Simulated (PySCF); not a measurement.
## Proton affinity (−ΔH): calculation against experiment

Computed at ωB97X-D3(BJ)/def2-TZVP // PBE0-D3(BJ)/def2-SVP with PySCF (density fitting, grid level 2). Thermal corrections: GFN2-xTB frequencies, unscaled, ideal gas at 298.15 K and 1 bar, quasi-RRHO entropy. These were taken at the GFN2-xTB minima.

```tsv
molecule	computed / kJ/mol	measured / kJ/mol	difference
dimethyl carbonate, COC(=O)OC (C3H6O3)	820	830	-10
2,2,2-trifluoro-N,N-dimethylacetamide, CN(C)C(=O)C(F)(F)F (C4H6F3NO)	859	849	10
trimethyl phosphate, COP(=O)(OC)OC (C3H9O4P)	909	891	19
4-(trifluoromethyl)pyridine, FC(F)(F)c1ccncc1 (C6H4F3N)	911	894	17
trimethylphosphine oxide, CP(C)(C)=O (C3H9OP)	942	910	33
4-aminobenzaldehyde, Nc1ccc(C=O)cc1 (C7H7NO)	923	910	12
1,4-dimethylpyrazole, Cc1cnn(C)c1 (C5H8N2)	947	928	19
2-methoxypyridine, COc1ccccn1 (C6H7NO)	940	935	6
N,N-dimethylaniline, CN(C)c1ccccc1 (C8H11N)	957	941	16
1,2-dimethylimidazole, Cc1nccn1C (C5H8N2)	1003	985	18
```

Measured values: NIST Chemistry WebBook, evaluated or the median of agreeing entries. Evaluated proton affinities, basicities and acidities carry uncertainties of about 8 kJ/mol, some more. Mean signed difference 14.0 kJ/mol, mean absolute 16.1 kJ/mol, over these rows.

trimethylphosphine oxide, 1-phenylaziridine: the gap is larger than usual, and may come from another state, site, conformer or species, from the functional or basis, or from an outlying measurement.

Task: What do calculation and experiment give for `c1ccc(N2CC2)cc1` (C8H9N)?

Result: Computed 891 kJ/mol, measured 926 kJ/mol.

Differences come from unrounded values, so a last digit can differ from that of the printed terms.

Timing: 11 timed runs behind this (inputs of 12 to 20 atoms) took 69 s to 17 min of wall time each (median 7.6 min), on one thread of various Arm Neoverse and Intel Xeon processors. The hosts were shared with other jobs.
